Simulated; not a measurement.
Frontier orbitals of `[CH3][Al]([CH3])[CH2]F`.

Total charge 0; spin multiplicity 1. The geometry is a stationary point of PBE0-D4/def2-TZVP. It is one conformer, not always the lowest. Basis def2-TZVPP.

```
 functional  HOMO (eV)  LUMO (eV)  gap (eV)
LDA (SPW92)      -6.08      -1.65      4.43
        PBE      -5.94      -1.41      4.53
     B97M-V      -6.32      -1.23      5.09
       PBE0      -7.36      -0.63      6.73
    r2SCANh      -6.76      -0.81      5.95
    r2SCAN0      -7.56      -0.44      7.12
    ωB97M-V      -9.65       0.90     10.55
```

Against PBE, PBE0 changes HOMO and LUMO by −1.42 and +0.78 eV, ωB97M-V by −3.70 and +2.31 eV. A gap of 4.53 eV thus becomes 10.55 eV for the same molecule, so an orbital gap means little without its functional. A positive LUMO is unbound and depends on the basis.

Wall times of runs on this molecule (13 atoms): PBE0-D4/def2-TZVPP single point, 2.6 s; PBE0-D4/def2-TZVP vibrational analysis, 2.6 min. They ran on 4 threads of Arm Neoverse V2. The hosts were shared, and the program was a development build.
